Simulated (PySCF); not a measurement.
C₆H₁₈Al₂, singlet, geometry from GFN2-xTB (such geometries of metal compounds can be far from the true shape); R2SCAN/STO-3G run with PySCF.

The PySCF input:
```python
from pyscf import gto, scf, dft

mol = gto.Mole()
mol.atom = '''
    Al    1.305993   -0.080170    0.015320
    Al   -1.307367    0.080236    0.005880
    C     0.000573    1.711202   -0.425577
    H     0.867449    2.199767    0.046932
    H    -0.828794    2.413490   -0.242637
    H     0.180479    1.765509   -1.508938
    C     1.896498    0.013919    1.911683
    H     1.998105   -0.964736    2.391139
    H     1.230449    0.599483    2.553251
    H     2.883117    0.485299    1.985516
    C     2.640669   -0.016712   -1.461206
    H     3.371242   -0.828167   -1.367302
    H     3.230629    0.907145   -1.455692
    H     2.221056   -0.104622   -2.469435
    C     0.001232   -1.707267   -0.440131
    H    -0.868050   -2.199640    0.023979
    H     0.829576   -2.411228   -0.259114
    H    -0.173272   -1.752344   -1.524797
    C    -1.905858   -0.031708    1.898518
    H    -2.876458   -0.535768    1.968897
    H    -2.042303    0.943608    2.376177
    H    -1.223176   -0.593806    2.543604
    C    -2.631906    0.030508   -1.480118
    H    -3.220919   -0.893907   -1.488528
    H    -2.204604    0.129089   -2.484149
    H    -3.363919    0.840330   -1.383510
'''
mol.basis = 'sto-3g'
mol.charge = 0
mol.spin = 0
mol.verbose = 5
mol.build()

mf = dft.RKS(mol)
mf.xc = 'r2scan'
mf.kernel()
mf.analyze()
```

Output, abridged:

```
PySCF version 2.14.0

[INPUT] verbose = 5
[INPUT] max_memory = 4000
[INPUT] num. atoms = 26
[INPUT] num. electrons = 80
[INPUT] charge = 0
[INPUT] spin (= nelec alpha-beta = 2S) = 0
[INPUT] symmetry False subgroup None
[INPUT] Mole.unit = angstrom
[INPUT] Symbol           X                Y                Z      unit          X                Y                Z       unit  Magmom
[...]
[INPUT] ---------------- BASIS SET ----------------
[INPUT] l, kappa, [nprim/nctr], expnt,             c_1 c_2 ...
[INPUT] C
[...]
                                13.045096         0.53532814
                                3.5305122         0.44463454
[...]
                                0.6834831         0.39951283
                                0.2222899         0.70011547
[...]
                                0.6834831         0.60768372
                                0.2222899         0.39195739
[INPUT] Al
[...]
                                64.01186067       0.5353281423
                                17.32410761       0.4446345422
[...]
                                4.391813233       0.3995128261
                                1.42835397        0.7001154689
[...]
                                0.3893265318      0.2255954336
                                0.1523797659      0.900398426
[...]
                                4.391813233       0.6076837186
                                1.42835397        0.3919573931
[...]
                                0.3893265318      0.5951670053
                                0.1523797659      0.462001012
[INPUT] H
[...]
                                0.62391373        0.53532814
                                0.1688554         0.44463454

nuclear repulsion = 535.656789254405
number of shells = 46
number of NR pGTOs = 198
number of NR cGTOs = 66
basis = sto-3g
ecp = {}

******** <class 'pyscf.dft.rks.RKS'> ********
method = RKS
initial guess = minao
damping factor = 0
level_shift factor = 0
DIIS = <class 'pyscf.scf.diis.CDIIS'>
diis_start_cycle = 1
diis_space = 8
diis_damp = 0
SCF conv_tol = 1e-09
SCF conv_tol_grad = None
SCF max_cycles = 50
direct_scf = True
direct_scf_tol = 1e-13
XC library pyscf.dft.libxc version 7.1.2
    S. Lehtola, C. Steigemann, M. J. T. Oliveira, and M. A. L. Marques,  SoftwareX 7, 1–5 (2018)
XC functionals = r2scan
    J. W. Furness, A. D. Kaplan, J. Ning, J. P. Perdew, and J. Sun,  J. Phys. Chem. Lett. 11, 8208–8215 (2020)
[...]
converged SCF energy = -715.568248407903
Total Energy =                        -715.568248407903184
[...]
0 Al 2pz        -0.00502
0 Al 3px         0.41566
0 Al 3py         0.05213
0 Al 3pz         0.10752
1 Al 1s          0.00020
1 Al 2s         -0.00206
1 Al 3s          0.04668
1 Al 2px        -0.02082
1 Al 2py        -0.00242
1 Al 2pz         0.00471
1 Al 3px         0.41568
1 Al 3py         0.05252
1 Al 3pz        -0.10101
2 C 1s           0.00035
2 C 2s          -0.01393
2 C 2px          0.24360
2 C 2py          0.02325
2 C 2pz          0.02223
3 H 1s          -0.16158
4 H 1s           0.13298
5 H 1s          -0.00662
6 C 1s          -0.00036
6 C 2s           0.02001
6 C 2px         -0.16190
6 C 2py          0.00999
6 C 2pz          0.18042
7 H 1s          -0.05381
8 H 1s          -0.17635
9 H 1s           0.08016
10 C 1s          0.00028
10 C 2s         -0.00957
10 C 2px        -0.10962
10 C 2py        -0.02303
10 C 2pz        -0.22703
11 H 1s          0.05625
12 H 1s          0.05974
13 H 1s         -0.18975
14 C 1s         -0.00033
14 C 2s          0.01330
14 C 2px         0.24422
14 C 2py         0.02462
14 C 2pz        -0.02136
15 H 1s          0.16278
16 H 1s         -0.13226
17 H 1s          0.00672
18 C 1s          0.00033
18 C 2s         -0.01838
18 C 2px        -0.16590
18 C 2py         0.01235
18 C 2pz        -0.17827
19 H 1s         -0.08169
20 H 1s          0.04592
21 H 1s          0.17964
22 C 1s         -0.00030
22 C 2s          0.01040
22 C 2px        -0.10962
22 C 2py        -0.02469
22 C 2pz         0.22473
23 H 1s         -0.05894
24 H 1s          0.18792
25 H 1s         -0.05612
 ** Mulliken pop on meta-lowdin orthogonal AOs  **
 ** Mulliken pop  **
 ** Mulliken atomic charges  **
charge of    0Al =      0.69989
charge of    1Al =      0.70001
charge of    2C =     -0.36262
charge of    3H =      0.05547
charge of    4H =      0.06224
charge of    5H =      0.04227
charge of    6C =     -0.33672
charge of    7H =      0.02932
charge of    8H =      0.02958
charge of    9H =      0.02907
charge of   10C =     -0.33282
charge of   11H =      0.02889
charge of   12H =      0.02822
charge of   13H =      0.02703
charge of   14C =     -0.36264
charge of   15H =      0.05538
charge of   16H =      0.06233
charge of   17H =      0.04229
charge of   18C =     -0.33678
charge of   19H =      0.02900
charge of   20H =      0.02934
charge of   21H =      0.02961
charge of   22C =     -0.33272
charge of   23H =      0.02829
charge of   24H =      0.02709
charge of   25H =      0.02897
Dipole moment(X, Y, Z, Debye): -0.00573,  0.00172, -0.37655
```
